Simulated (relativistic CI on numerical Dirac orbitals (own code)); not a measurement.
## Radial parameters of No XVI

These numbers are calculated, not measured: Dirac-Coulomb-Breit CI, KLI orbitals optimised for each configuration, model QED, unscaled Slater integrals (own radial code, finite nucleus).

Slater integrals F^k, G^k are unscaled and averaged over j, outside the closed core [Kr] 4d10 4f14 5p6 5d10; ζ comes from projecting the Hamiltonian with its Breit term on Σ l·s of the shell.

- 5s2.5f7.6s2: F^2(5f,5f) = 124590, F^4(5f,5f) = 83854, F^6(5f,5f) = 62598, ζ(5f) = 6911.3 cm⁻¹; <r>(5f) = 0.823, <r^2>(5f) = 0.7743 (bohr units).
- 5s2.5f9: F^2(5f,5f) = 123450, F^4(5f,5f) = 83033, F^6(5f,5f) = 61954, ζ(5f) = 6656 cm⁻¹; <r>(5f) = 0.8309, <r^2>(5f) = 0.7894 (bohr units).
- 5s2.5f8.6s: F^2(5f,5f) = 124010, F^4(5f,5f) = 83435, F^6(5f,5f) = 62269, ζ(5f) = 6783, G^3(5f,6s) = 54439 cm⁻¹; <r>(5f) = 0.827, <r^2>(5f) = 0.782, <r>(6s) = 1.057, <r^2>(6s) = 1.237 (bohr units).

Averages of the first 7 configurations, taken without configuration mixing, which lowers the lowest level and can move excited configurations by several eV; other configurations of the list can lie among them:

```json
{"Configuration": "5s2.5f7.6s2", "Parity": "odd", "States": "3432", "Average energy above the lowest level (eV)": "16.6"}
{"Configuration": "5s2.5f9", "Parity": "odd", "States": "2002", "Average energy above the lowest level (eV)": "93.9"}
{"Configuration": "5s2.5f8.6s", "Parity": "even", "States": "6006", "Average energy above the lowest level (eV)": "54.3"}
{"Configuration": "5s2.5f6.6s2.7s", "Parity": "even", "States": "6006", "Average energy above the lowest level (eV)": "119.7"}
{"Configuration": "5s2.5f5.6s2.7s2", "Parity": "odd", "States": "2002", "Average energy above the lowest level (eV)": "230.5"}
{"Configuration": "5s2.5f7.7s2", "Parity": "odd", "States": "3432", "Average energy above the lowest level (eV)": "299.1"}
{"Configuration": "5f9.6s2", "Parity": "odd", "States": "2002", "Average energy above the lowest level (eV)": "1034.4"}
```

Run time: the calculation behind this needed 1.6 s of wall time on one thread (processor not recorded).
